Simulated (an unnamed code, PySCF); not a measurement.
palladium atom (Pd), singlet (core potentials on Pd). Base run: CASSCF(4,5)/def2-SVP in PySCF.

Input for PySCF:
```python
from pyscf import gto, scf, mcscf
import numpy

mol = gto.Mole()
mol.atom = '''
    Pd    0.00000000    0.00000000    0.00000000
'''
mol.basis = 'def2-svp'
mol.ecp = {'Pd': 'def2-svp'}
mol.verbose = 4
mol.build()

mf = scf.RHF(mol)
mf.kernel()
mc = mcscf.CASSCF(mf, 5, 4)
mc.fix_spin_(ss=0.0)
mc.kernel()
occ = numpy.linalg.eigvalsh(mc.fcisolver.make_rdm1(mc.ci, mc.ncas, mc.nelecas))[::-1]
ss = mc.fcisolver.spin_square(mc.ci, mc.ncas, mc.nelecas)[0]
print('natural occupations', occ.round(4), ' <S^2>', round(ss, 4))
```

Programs used: unnamed code, PySCF; a row that names a program was run with it.

The base run was repeated with changes; each row names its change, and settings that it needs were set with it.

```json
[
 {"change": "base", "ΔE vs base (kcal/mol)": "0.000", "natural occupations": "2.00 2.00 0.00 0.00 0.00", "<S^2> of the state": "0.00", "outcome": "converged"},
 {"change": "code = unnamed", "ΔE vs base (kcal/mol)": "-0.240", "natural occupations": "-", "<S^2> of the state": "-", "outcome": "converged"},
 {"change": "conv_tol = 1e-5", "ΔE vs base (kcal/mol)": "-0.240", "natural occupations": "2.00 1.99 0.00 0.00 0.00", "<S^2> of the state": "0.00", "outcome": "converged"},
 {"change": "correction = SC-NEVPT2", "ΔE vs base (kcal/mol)": "?", "natural occupations": "2.00 2.00 0.00 0.00 0.00", "<S^2> of the state": "0.00", "outcome": "converged"},
 {"change": "orbitals = fixed (CASCI)", "ΔE vs base (kcal/mol)": "?", "natural occupations": "2.00 2.00 0.00 0.00 0.00", "<S^2> of the state": "0.00", "outcome": "converged"},
 {"change": "active space = 8 electrons, 9 orbitals", "ΔE vs base (kcal/mol)": "-", "natural occupations": "-", "<S^2> of the state": "-", "outcome": "not converged"},
 {"change": "active space = 2 electrons, 2 orbitals", "ΔE vs base (kcal/mol)": "12.27", "natural occupations": "2.00 0.00", "<S^2> of the state": "0.00", "outcome": "converged"},
 {"change": "solver = newton", "ΔE vs base (kcal/mol)": "-0.240", "natural occupations": "2.00 1.99 0.00 0.00 0.00", "<S^2> of the state": "0.00", "outcome": "converged"},
 {"change": "active space = 6 electrons, 6 orbitals", "ΔE vs base (kcal/mol)": "-7.26", "natural occupations": "2.00 2.00 1.99 0.00 0.00 0.00", "<S^2> of the state": "0.00", "outcome": "converged"},
 {"change": "fix_spin_ = off", "ΔE vs base (kcal/mol)": "0.000", "natural occupations": "2.00 2.00 0.00 0.00 0.00", "<S^2> of the state": "0.00", "outcome": "converged"},
 {"change": "start = MP2 natural orbitals", "ΔE vs base (kcal/mol)": "-", "natural occupations": "-", "<S^2> of the state": "-", "outcome": "not converged"}
]
```

Problem. Complete the blanks.

Solution. 
- correction = SC-NEVPT2, ΔE vs base (kcal/mol): -191.1
- orbitals = fixed (CASCI), ΔE vs base (kcal/mol): 14.73

Active orbitals are taken around the Fermi level unless the row says otherwise; CASSCF can end in different local minima, and two programs can end on different orbitals. State-averaged rows give the lowest state.
